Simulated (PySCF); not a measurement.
Successive ionisation energies of one element at GMP2 (screened spin-orbit), starting from the ion with 10 electrons. Calculated with PySCF 2.14, two-component X2C-1e (Gaussian nucleus, no Breit or QED terms), each ion in its own even-tempered basis; GMP2 freezes the deep shells of the larger ions and drops the highest virtual spinors; eV.

25293.2, 25718.7, 26181.9, 26614.4, 31127.8, 31679.5, 32442.8, 32895.7, 129981.7, 132087.6

Q: Which element is it?

A: Uranium (U, Z = 92); the list starts at U⁸²⁺. The hydrogenic estimate 13.606 eV × (q + 1)²/n² with q = 82 and n = 2 gives 23432.4 eV for the first entry, a lower bound because the other electrons screen the nucleus only in part.
